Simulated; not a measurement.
An input meant for the cluster NbO4H3 (charge 0, singlet).

```yaml
crystal:
  periodic: [true, true, true]
  atoms:
    - {symbol: Nb, position_ang: [-0.265831, 0.348860, 0.503640]}
    - {symbol: O, position_ang: [-1.166114, 1.765302, 0.843820]}
    - {symbol: O, position_ang: [-1.345526, -0.869487, -0.484720]}
    - {symbol: O, position_ang: [1.355534, 0.954506, -0.425607]}
    - {symbol: O, position_ang: [1.849134, -0.437505, -0.439628]}
    - {symbol: H, position_ang: [0.049141, -0.335461, 2.131200]}
    - {symbol: H, position_ang: [-2.285153, -0.780460, -0.728137]}
    - {symbol: H, position_ang: [1.808806, -0.645765, -1.400557]}
basis:
  gaussian: {orbitals: STO-3G}
hamiltonian: {xc: {name: BLYP}, dispersion: d3bj}
scf: {omitted_lower_state_checks: [starts]}
output: {forces: true}
```

```sh
$ dft run in.yaml --threads 4 --pin off --events-out ev --progress --plain --max-ram 3916MiB
```

It prints (some lines left out):

```
Error: YAML parse error: error: line 2 column 3: crystal: missing field `lattice` (a structure is typed as `lattice` and `atoms`, a molecule's as `atoms` in Å alone, or read from a run's directory, `checkpoint`)
 --> <input>:2:3
1 | crystal:
2 |   periodic: [true, true, true]
3 |   atoms:
4 |     - {symbol: Nb, position_ang: [-0.265831, 0.348860, 0.503640]}
```

**Question.** Something in this input is off. What?

**Answer.** The species is marked periodic without a cell. The program refused the input.

Run time: the run behind this (8 atoms in its input) lasted 0.05 s of wall time on 4 threads of Arm Neoverse V2. The host was shared with other jobs. The program was a development build.
